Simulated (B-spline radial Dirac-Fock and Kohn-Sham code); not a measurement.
These are calculated numbers from an atomic code on a B-spline grid; the model is Dirac-Fock (average of configuration) total-energy differences with a finite nucleus, the Breit interaction including its frequency dependence, and self-energy and vacuum-polarisation corrections. Free neutral atoms.

Question: Order these X-ray lines by photon energy, lowest first.
A. Cr Kα1
B. Pm Lγ5
C. Ba Lβ3
D. Cm Mζ2
E. Fr Mγ
F. Ce Lγ3

Answer: D (2718.1 eV), E (3091.5 eV), C (4929.2 eV), A (5413.8 eV), F (6337.2 eV), B (6672.4 eV).
